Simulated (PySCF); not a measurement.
C2H5FO2Si, SMILES FC1([SiH3])OCO1.

Coordinates come from a B3LYP-D3(BJ)/def2-SVP optimisation. The structure was generated by enumeration, and PubChem lists no compound with its InChIKey, so it may never have been made.

Computed with TDA-PBE/def2-SVPD run with PySCF.

Vertical excitations. Isolated molecule, no solvent. State labels are in the subgroup Cs.

Computed excitation energies, oscillator strengths and character:
```
state  symmetry  energy (eV)  λ (nm)      f                          main pairs
-----  --------  -----------  ------  -----  ----------------------------------
S1           A"         6.20     200  0.006                      HOMO→LUMO 98 %
S2           A'         6.34     196  0.024                    HOMO→LUMO+1 95 %
S3           A'         6.86     181  0.057                    HOMO→LUMO+2 91 %
S4           A'         7.01     177  0.017  HOMO→LUMO+3 78 %, HOMO→LUMO+4 19 %
S5           A'         7.07     175  0.036  HOMO→LUMO+4 77 %, HOMO→LUMO+3 15 %
S6           A'         7.31     170  0.063                    HOMO−1→LUMO 88 %
S7           A"         7.34     169  0.002                 HOMO−1→LUMO+1 100 %
S8           A"         7.53     165  0.000                    HOMO→LUMO+5 97 %
S9           A"         7.73     160  0.001                    HOMO−2→LUMO 97 %
S10          A"         7.87     158  0.002                  HOMO−1→LUMO+2 98 %
T1           A"         5.74     216      0                     HOMO→LUMO 100 %
T2           A'         6.07     204      0                    HOMO→LUMO+1 99 %
T3           A'         6.65     186      0  HOMO→LUMO+2 78 %, HOMO→LUMO+3 19 %
T4           A'         6.69     185      0  HOMO→LUMO+3 79 %, HOMO→LUMO+2 19 %
```
Triplets are in the Tamm–Dancoff approximation.
